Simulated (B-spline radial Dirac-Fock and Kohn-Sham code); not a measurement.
Method: multi-electron Dirac-Fock with separately optimised hole states, Breit and Lamb-shift corrections added in first order. Computed with a radial atomic solver. Free atoms and ions in their tabulated ground configurations, energies from the vacuum level.

**Question.** Order these levels by binding energy, lowest first.
A. Sr 3d3/2
B. Rn³⁺ 5s
C. Po 5s
D. Pb²⁺ 4f5/2
E. Th⁴⁺ 5p3/2
F. Rb⁺ 3p1/2

**Answer.** A (143.0 eV), D (166.6 eV), C (191.0 eV), E (233.1 eV), B (255.4 eV), F (263.8 eV).
